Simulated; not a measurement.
`[CH3][GaH][CH2]O` + `BC(O)O` → `BC(O)OC` + `O[CH2][GaH2]`  (substitution at a C–Ga bond)

Calculated with an electronic-structure code (gas phase, PBE0-D4/def2-TZVP geometries, no zero-point term in ΔE). CBS: MP2 limit from def2 TZ/QZ plus the TZ coupled-cluster correction, frozen cores. DFT in def2-TZVPP. HSE06 is defined as in plane-wave codes. For Ga outer-core shells are correlated without core-valence functions, which leaves a few kJ/mol of doubt a bond. Scalar relativity is left out up to krypton. One conformer a species, not always the lowest. Close contacts that the SMILES don't draw, and that count in the energies: O···B 1.66 Å in `BC(O)O`; O···B 1.65 Å in `BC(O)OC`.

Is it downhill or uphill in electronic energy at CCSD(T)/CBS, and by how much? (An estimate is asked.)

Computed: Uphill: ΔE = +79.9 kJ/mol.

What do these levels give: revPBE-D4, r2SCAN-D4, PBE0-D4, HSE06-D4, CAM-B3LYP-D4, ωB97M-V, revPBE, BHLYP, RPA@PBE/def2-TZVPP, MP2/def2-TZVPP, SCS-MP2/def2-TZVPP, CCSD/def2-TZVPP? (An estimate is asked.)

Computed: revPBE-D4 73.6, r2SCAN-D4 76.3, PBE0-D4 76.2, HSE06-D4 76.4, CAM-B3LYP-D4 67.5, ωB97M-V 73.2, revPBE 77.4, BHLYP 66.3, RPA@PBE/def2-TZVPP 66.1, MP2/def2-TZVPP 81.5, SCS-MP2/def2-TZVPP 73.1, CCSD/def2-TZVPP 73.2 kJ/mol.

Largest T1 diagnostic among the species: 0.013.

From BLYP to BHLYP (50 % exact exchange), in def2-TZVPP and without D4, ΔE moves by −4.2 kJ/mol. Leaving LDA and LC-ωPBE aside and taking each functional with its dispersion term where it has one, the values, not all of them listed here, spread over 11.4 kJ/mol, from B97M-V to PBE-QIDH.

Wall-clock times of runs on species here (8 to 12 atoms): revPBE-D4/def2-TZVPP single point (4 runs), 1.3 to 3.1 s each; CAM-B3LYP-D4/def2-TZVPP single point (4 runs), 2.2 to 5.5 s each; B97M-V/def2-TZVPP single point (4 runs), 5 to 15 s each; PBE0-D4/def2-TZVP vibrational analysis (4 runs), 64 s to 3.7 min each. They ran on 2 to 4 threads of various Arm Neoverse and Intel Xeon processors (where recorded). Some hosts were shared, so the times are rough. The program was a development build.
